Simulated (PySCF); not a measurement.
I2Pb, charge +1, doublet, geometry from GFN2-xTB of the parent state (such geometries of metal compounds can be far from the true shape) (a state made from the parent by changing its charge; the spin is typed, not shown lowest) (core potentials on I, Pb).

The PySCF input:
```python
from pyscf import gto, scf, dft

mol = gto.Mole()
mol.atom = '''
    Pb   -0.00854515   -0.00723813    0.96510244
    I     1.16675138   -2.05197763   -0.75174815
    I    -1.15353057    2.06317624   -0.74142921
'''
mol.basis = 'def2-svp'
mol.ecp = {'I': 'def2-svp', 'Pb': 'def2-svp'}
mol.charge = 1
mol.spin = 1
mol.verbose = 4
mol.build()

mf = dft.ROKS(mol)
mf.xc = 'b3lyp'
mf.kernel()
```

### Question
What number of basis functions does B3LYP/def2-SVP in PySCF give?

### Answer
78

### Question
Predict the Mulliken (on the basis functions themselves) charges in atom order from B3LYP/def2-SVP.

### Answer
Pb1 0.78, I2 0.11, I3 0.11

### Question
Give the nuclear repulsion energy at the level B3LYP/def2-SVP.

### Answer
269.5497 Eh

### Question
What is the computed total energy (B3LYP/def2-SVP)?

### Answer
-788.3194 Eh

These values belong to the state on which the SCF converged, which isn't shown to be the lowest.
